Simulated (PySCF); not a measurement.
Compound: C₄H₅F₃OS.
Numbering: `[CH3:1][CH2:2][S:3][C:4](=[O:5])[C:6]([F:7])([F:8])[F:9]` (hydrogens: H10, H11, H12 on C1; H13, H14 on C2)

Cartesian coordinates in Å at the PBE0-D3(BJ)/def2-SVP level; atoms count from 1:
```
atom  x, y, z in Å
C1    -2.179   -0.462   -0.224
C2    -1.372    0.817   -0.315
S3     0.283    0.583   -1.028
C4     1.107    0.004    0.416
O5     0.611   -0.157    1.496
C6     2.614   -0.261    0.184
F7     3.129   -0.912    1.209
F8     3.262    0.892    0.038
F9     2.800   -0.980   -0.921
H10   -1.700   -1.178    0.458
H11   -2.294   -0.937   -1.209
H12   -3.184   -0.243    0.171
H13   -1.848    1.560   -0.972
H14   -1.229    1.277    0.674
```

Level: PBE0/pcSseg-1 in PySCF, non-relativistic, on one gas-phase PBE0-D3(BJ)/def2-SVP geometry that isn't relaxed in the solvent. The solvent is an IEF-PCM continuum (van der Waals radii × 1.2). Only the electrostatic response of the medium enters.

| run | E − E(gas) (kJ/mol) | HOMO (eV) | HOMO–LUMO gap (eV) | dipole (D) |
| --- | --- | --- | --- | --- |
| gas | 0.00 | -8.00 | 6.44 | 2.84 |
| P | -15.66 | -7.87 | 6.34 | 3.53 |
| Q | -11.40 | -7.90 | 6.36 | 3.35 |
| R | -13.63 | -7.88 | 6.35 | 3.45 |

Problem. The runs were made in chloroform, dichloromethane and methanol. Which run belongs to which solvent?

Solution. P = methanol, Q = chloroform, R = dichloromethane. The dielectric constants are 4.711 (chloroform), 8.93 (dichloromethane), 32.61 (methanol), and the energy falls further as ε rises. In this model the ground state sees the solvent through ε alone.

Problem. How constant is the ratio of the lowering to (ε − 1)/(2ε + 1)?

Solution. 
| solvent | (ε − 1)/(2ε + 1) | E − E(gas) (kJ/mol) | ratio (kJ/mol) | polarisation term (kJ/mol) |
| --- | --- | --- | --- | --- |
| chloroform | 0.356 | -11.40 | -32.0 | -12.47 |
| dichloromethane | 0.420 | -13.63 | -32.4 | -15.15 |
| methanol | 0.477 | -15.66 | -32.8 | -17.68 |

The ratio changes by +2.5 % in size from chloroform to methanol. The polarisation term is half the interaction of the solute with the induced surface charges.

Time and hardware: 4 timed runs behind this (PBE0/pcSseg-1 NMR shielding; inputs of 14 atoms) took 19 to 26 s of wall time each, on one thread (processor not recorded).
